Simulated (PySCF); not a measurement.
Two species compared at the same levels of theory.

First species: C₆H₈N₃ (charge +1).
InChI=1S/C6H8N3/c1-8-4-3-6(5-7)9(8)2/h3-4H,1-2H3/q+1

Second species: C₇H₈.
Atom-mapped SMILES: `[CH3:1][C:2]#[C:3][C@H:4]1[CH:5]=[CH:6][CH2:7]1` (hydrogens: H8, H9, H10 on C1; H11 on C4; H12 on C5; H13 on C6; H14, H15 on C7)

Levels: PBE0/def2-SVPD for HOMO energy, LUMO energy, HOMO–LUMO gap, static isotropic polarisability and electronic spatial extent ⟨r²⟩ about the centre of nuclear charge; TDDFT PBE0/def2-SVPD for lowest singlet excitation; TDA PBE0/def2-SVPD for lowest triplet excitation (Tamm–Dancoff); GFN2-xTB for rotational constant A and rotational constant C. Geometries: GFN2-xTB. Each structure is a single optimised conformer of the isolated species, non-relativistic unless stated; the electronic structure was computed with PySCF and density fitting.

```tsv
property	column X	column Y
HOMO energy	-12.96 eV	-6.99 eV
LUMO energy	-6.62 eV	0.30 eV
HOMO–LUMO gap	6.34 eV	7.29 eV
lowest singlet excitation	5.68 eV	6.16 eV
lowest triplet excitation (Tamm–Dancoff)	3.97 eV	4.35 eV
static isotropic polarisability	83.4 au	79.9 au
electronic spatial extent ⟨r²⟩ about the centre of nuclear charge	1139 bohr²	980 bohr²
rotational constant A	3.411 GHz	8.544 GHz
rotational constant C	0.978 GHz	1.261 GHz
```

(1) Which column belongs to which species?

(2) How does each property change from the first species to the second?

Answers

(1) Column X is the first species and column Y the second. The first has 17 atoms and 64 electrons, the second 15 and 50; their charges are +1 and 0, their HOMO energies -12.96 eV and -6.99 eV.

(2) HOMO energy +5.97 eV; LUMO energy +6.92 eV; HOMO–LUMO gap +0.95 eV; lowest singlet excitation +0.48 eV; lowest triplet excitation (Tamm–Dancoff) +0.38 eV; static isotropic polarisability -3.5 au; electronic spatial extent ⟨r²⟩ about the centre of nuclear charge -159 bohr²; rotational constant A +5.133 GHz; rotational constant C +0.283 GHz.

On the first: No computed singlet falls in the visible range (750 to 380 nm, 1.65 to 3.26 eV); S1 lies 2.42 eV above its blue end. The vertical singlet–triplet gap S1 − T1 is 1.71 eV (TDDFT singlet less Tamm–Dancoff triplet; S1: HOMO→LUMO, weight 0.88; T1: HOMO→LUMO, weight 0.86).

On the second: The principal polarisabilities are 62.2, 69.1 and 108.3 au; their mean is the isotropic value. The polarisability is 11.84 Å³ as a volume (1 au = 0.148185 Å³), or 1.60 au for each of the 50 electrons.

Timing: of two timed runs behind this (TDDFT PBE0/def2-SVPD; inputs of 15 to 17 atoms), the shorter took 27 s of wall time and the longer 52 s, on one thread of Arm Neoverse V1. The hosts were shared with other jobs, which can slow a run.
